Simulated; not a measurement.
Results of a calculation; reference values are marked as such.
All-electron atom: Md I in [Rn] 5f12 6d1.5 7s0.5 7p1 (fractional occupations, a model configuration). Level of theory: scalar-relativistic Kohn-Sham, SCAN, spin-polarised, spherical densities, finite nucleus; open shells are filled with parallel spins first (spin-orbit coupling, left out, can overturn this in heavy ions); meta-GGA in the generalised Kohn-Sham scheme; Fermi nuclear charge, rms radius 5.89 fm (estimated from 0.836 A^(1/3) + 0.57 fm) (a radial shooting solver on a logarithmic mesh with Libxc functionals). Some entries of the table are withheld. Estimate them.

| orbital | occ. | eigenvalue (hartree) | <r^2> (bohr^2) | <r> (bohr) |
|---|---|---|---|---|
| 1s up | 1 | -5378.812 | 0.0001987 | 0.01181 |
| 1s down | 1 | -5378.812 | 0.0001987 | 0.01181 |
| 2s up | 1 | -1045.347 | 0.002928 | 0.04948 |
| 2s down | 1 | -1045.346 | 0.002928 | 0.04948 |
| 2p up | 3 | -836.1189 | 0.002774 | 0.04750 |
| 2p down | 3 | -836.1174 | 0.002774 | 0.04750 |
| 3s up | 1 | -272.3520 | 0.01880 | 0.1280 |
| 3s down | 1 | -272.3425 | 0.01880 | 0.1280 |
| 3p up | 3 | -215.3141 | 0.02104 | 0.1345 |
| 3p down | 3 | -215.3028 | 0.02104 | 0.1345 |
| 3d up | 5 | -172.6878 | 0.01772 | 0.1232 |
| 3d down | 5 | -172.6770 | 0.01772 | 0.1232 |
| 4s up | 1 | -73.47558 | 0.08509 | 0.2747 |
| 4s down | 1 | -73.46704 | 0.08510 | 0.2747 |
| 4p up | 3 | -54.87304 | 0.1021 | 0.2999 |
| 4p down | 3 | -54.86582 | 0.1021 | 0.2999 |
| 4d up | 5 | -38.55171 | 0.1105 | 0.3101 |
| 4d down | 5 | -38.54274 | 0.1105 | 0.3101 |
| 4f up | 7 | -22.20493 | 0.1041 | 0.2996 |
| 4f down | 7 | -22.19069 | 0.1041 | 0.2996 |
| 5s up | 1 | -17.15195 | 0.3465 | 0.5570 |
| 5s down | 1 | -17.10609 | 0.3459 | 0.5565 |
| 5p up | 3 | -11.19393 | 0.4466 | 0.6311 |
| 5p down | 3 | -11.13695 | 0.4462 | 0.6308 |
| 5d up | 5 | -5.56024 | 0.5981 | 0.7260 |
| 5d down | 5 | -5.50059 | 0.5987 | 0.7263 |
| 6s up | 1 | -2.47134 | (1) | 1.228 |
| 6s down | 1 | -2.43588 | (2) | 1.225 |
| 6p up | 3 | -1.12512 | (3) | (4) |
| 6p down | 3 | -1.07823 | (5) | (6) |
| 5f up | 7 | -0.44679 | 1.341 | 1.046 |
| 5f down | 5 | -0.39268 | 1.338 | 1.046 |
| 7s up | 0.5 | -0.24522 | 14.09 | 3.520 |
| 6d up | 1.5 | -0.11639 | 10.80 | 2.969 |
| 7p up | 1 | -0.07899 | 30.60 | 5.184 |

Answer. 
(1) 6s up <r^2> (bohr^2): 1.687
(2) 6s down <r^2> (bohr^2): 1.677
(3) 6p up <r^2> (bohr^2): 2.781
(4) 6p up <r> (bohr): 1.569
(5) 6p down <r^2> (bohr^2): 2.729
(6) 6p down <r> (bohr): 1.556

Run time: the run behind this took 0.33 s on one thread (processor not recorded).
